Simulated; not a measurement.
Reading a saddle point

A first-order saddle point of CH7NOSi, closed shell, PBE0-D4/def2-TZVP, with one imaginary mode of 1379i cm⁻¹:

```
11
angstrom
Si -1.0777 0.7164 0.7798
N 0.3148 -0.4142 0.2980
C 0.7667 -0.5548 -1.0835
O 0.0241 1.6286 1.4593
H 0.7207 0.5610 0.9342
H -1.7522 1.1400 -0.4785
H -2.0393 -0.0593 1.6111
H 0.3865 -1.2834 0.8147
H 0.1321 -1.2415 -1.6479
H 0.7278 0.4221 -1.5674
H 1.7966 -0.9148 -1.1200
```

Computed with an electronic-structure code (basis: def2-TZVPP and def2-QZVPP); correlated methods freeze the cores. Extrapolation: Hartree–Fock as exp(−7.88 √X), correlation as X^−2.97.

(1) Which contacts change along the imaginary mode, and what lies on either side? (A judgement: the text doesn't fix the answer.)

(2) Which side is lower, and how far does the saddle lie above each? (An estimate is asked for; the value comes from the calculation.)

The T1 diagnostic stays at or below 0.014.

## Answers

(1) Computed: The step is CH₇NOSi ([CH3][NH][SiH2][OH]) → CH₅N ([CH3][NH2]) + SiH₂O ([O][SiH2]) (still joined by a long Si–N bond), with the molecules in contact on both sides. Shortening one way: N2–H5; lengthening the same way: Si1–N2, O4–H5.
```tsv
pair	one side (Å)	saddle (Å)	other side (Å)
N2–H5	3.15	1.23	1.02
Si1–N2	1.70	1.86	1.95
O4–H5	0.96	1.38	2.96
```

(2) By the calculation: The side with Si1–N2, O4–H5 short is lower by 26.34 kcal/mol; the saddle lies 39.99 kcal/mol above it and 13.65 kcal/mol above the other (CCSD(T) at an estimated basis limit (MP2 extrapolated from triple and quadruple zeta, plus CCSD(T) − MP2 in triple zeta); electronic energies).

Labels in which every atom is bracketed show which atoms are joined, not bond orders.

For scale, one of the runs: CCSD(T)/def2-TZVPP, 233 basis functions (an equivalent command: `dft run in.yaml --threads 4`). Time: 98 s of wall clock on 4 CPU threads; the host was shared. Peak host memory: 4.2 GiB.
